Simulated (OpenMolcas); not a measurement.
**Rh4+ in a point-charge field**

Rh4+ among 6 point charges of -1.7 e arranged as an octahedron (Oh), 1.8 Å from the ion.
```
   1.8000    0.0000    0.0000  -1.70
   0.0000    1.8000    0.0000  -1.70
  -1.8000    0.0000    0.0000  -1.70
   0.0000   -1.8000    0.0000  -1.70
   0.0000    0.0000    1.8000  -1.70
   0.0000    0.0000   -1.8000  -1.70
```

* Program: OpenMolcas
* Method: SS-CASPT2, IPEA 0.25 Eh, imaginary shift 0.1 Eh (closed shells correlated: 4s 4p)
* Basis: ANO-RCC-VDZP [6s5p3d1f]
* Scalar Hamiltonian: DKH2, point nucleus
* Active space: 5 electrons in 5 orbitals (4d)
* State averaging: 2S+1 = 6 even, 1 root; 2S+1 = 4 even, 24 roots; 2S+1 = 2 even, 75 roots
* Spin-orbit coupling: state interaction with AMFI integrals over the reference wave functions

The lowest spin-free states (labels of O, the rotations of Oh), above the lowest:

| State | Degeneracy | E (cm-1) | Free-ion L (%) |
| --- | --- | --- | --- |
| 6A1 | 1 | 0 | S (100) |
| 4T1 | 3 | 20990 | G (64) |
| 4T2 | 3 | 25190 | G (82) |
| 4E | 2 | 27960 | G (100) |
| 4A1 | 1 | 28240 | G (100) |
| 2T2 | 3 | 28730 | I (41) |
| 4T2 | 3 | 30750 | D (80) |
| 4E | 2 | 33460 | D (100) |
| 2A2 | 1 | 33940 | I (65) |
| 2T1 | 3 | 35120 | I (70) |
| 2T2 | 3 | 35850 | I (65) |
| 2E | 2 | 37410 | I (66) |
| 4T1 | 3 | 38240 | P (63) |
| 2A1 | 1 | 41110 | I (99) |
| 2E | 2 | 41300 | D (52) |
| 2T1 | 3 | 41390 | F (47) |
| 2T2 | 3 | 42250 | I (56) |
| 2T2 | 3 | 45030 | G (48) |
| 4A2 | 1 | 46470 | F (100) |
| 4T1 | 3 | 46730 | F (89) |

The lowest levels with spin-orbit coupling:

| E (cm-1) | Degeneracy | Label | 2S+1 | g |
| --- | --- | --- | --- | --- |
| 0 | 2 | Γ7 | 6 | 3.33 3.33 3.33 |
| 1 | 4 | Γ8 | 6 |  |
| 20010 | 2 | Γ7 | 4 (86 %) | 2.40 2.40 2.40 |
| 20730 | 4 | Γ8 | 4 |  |
| 20990 | 4 | Γ8 | 4 |  |
| 21410 | 2 | Γ6 | 4 | 2.82 2.82 2.82 |
| 24300 | 2 | Γ7 | 4 | 1.83 1.83 1.83 |
| 24750 | 4 | Γ8 | 4 |  |
| 25510 | 2 | Γ6 | 4 | 3.90 3.90 3.90 |
| 25610 | 4 | Γ8 | 4 |  |
| 27720 | 4 | Γ8 | 4 |  |
| 27790 | 2 | Γ7 | 4 | 2.18 2.18 2.18 |
| 28030 | 2 | Γ6 | 4 | 1.14 1.14 1.14 |
| 28190 | 2 | Γ7 | 2 (82 %) | 2.56 2.56 2.56 |
| 28240 | 4 | Γ8 | 4 |  |
| 29810 | 4 | Γ8 | 2 (77 %) |  |
| 29920 | 4 | Γ8 | 4 |  |
| 30160 | 2 | Γ6 | 4 | 2.55 2.55 2.55 |
| 31440 | 4 | Γ8 | 4 (88 %) |  |
| 31590 | 2 | Γ7 | 4 (86 %) | 3.57 3.57 3.57 |

Powder χT (cm3 K/mol): 4.19 at 2 K, 4.35 at 10 K, 4.36 at 50 K, 4.36 at 100 K, 4.36 at 200 K, 4.36 at 300 K. The effective moment at 300 K is 2.828 √(χT) = 5.90 μB.

The lowest level has 2S+1 = 6, for which the spin-only value is χT = S(S+1) / 2 = 4.375 cm3 K/mol (g = 2). The computed 4.357 at 300 K differs by -0.018, through a little spin-orbit mixing out of the ground term, against the free-electron g of 2.0023, which raises it.

Roots that are degenerate in the reference are averaged as groups; the widest CASPT2 spread within a group is 370 cm-1 (the 3-fold group of multiplicity 4 near 21000 cm-1 above the lowest state of its run). Shifts and gaps below about the spread of the groups concerned are not significant. Point charges give a weaker field than real ligands, and real ions of this kind are as a rule low spin; the high spin found here belongs to the model. This field is weak: 10Dq is about 9155 cm-1, while octahedral complexes of 4d ions of charge 3 and more, computed by the same method with explicit ligands, had a median near 25000 cm-1. Ground spin and moment need not be those of a real site. Free-ion shares, where given, are those of the reference states; single-state CASPT2 does not remix them. This is an electrostatic model: the charges have no orbitals. No measured value stands beside these numbers.

The CASPT2 steps took 4.6 s on 1 thread of Intel(R) Xeon(R) 6975P-C (Granite Rapids) (shared host); the integral step is not counted.
